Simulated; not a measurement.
Question: Rn II, configuration [Xe] 4f14 5d(up 5, down 4) 6s2 6p6 (not the ground configuration). Method: scalar-relativistic Kohn-Sham, BLYP, spin-polarised, spherical densities, finite nucleus; Fermi nuclear charge, rms radius 5.6915 fm; computed with a radial shooting solver on a logarithmic mesh with Libxc functionals. Some entries of the table are withheld. Estimate them.

orbital  occ.  eigenvalue (eV)  <r> (bohr)
1s up       1        -98577.16     0.01504
1s down     1        -98577.16     0.01504
2s up       1        -17966.62     0.06326
2s down     1        -17966.47     0.06326
2p up       3        -15244.86     0.05799
2p down     3        -15244.73     0.05799
3s up       1        -4418.767      0.1632
3s down     1        -4418.703      0.1632
3p up       3        -3648.768      0.1660
3p down     3        -3648.698      0.1660
3d up       5        -2909.149      0.1506
3d down     5        -2909.037      0.1506
4s up       1        -1065.541      0.3567
4s down     1        -1065.396      0.3567
4p up       3        -813.2901      0.3816
4p down     3        -813.1549      0.3816
4d up       5        -535.6535      0.3987
4d down     5        -535.4966      0.3987
4f up       7        -233.0135      0.4070
4f down     7        -232.8306      0.4068
5s up       1        -217.3426      0.7669
5s down     1        -216.5977      0.7664
5p up       3              (1)      0.8661
5p down     3              (2)      0.8659
5d up       5         -60.7671       1.059
5d down     4         -59.9256       1.061
6s up       1         -32.8669       1.789
6s down     1         -32.5840       1.796
6p up       3              (3)         (4)
6p down     3              (5)         (6)

Answer: 
(1) 5p up eigenvalue (eV): -143.2508
(2) 5p down eigenvalue (eV): -142.4015
(3) 6p up eigenvalue (eV): -17.0737
(4) 6p up <r> (bohr): 2.271
(5) 6p down eigenvalue (eV): -16.9498
(6) 6p down <r> (bohr): 2.281

The run behind this took 0.31 s of wall time on one thread (processor not recorded).
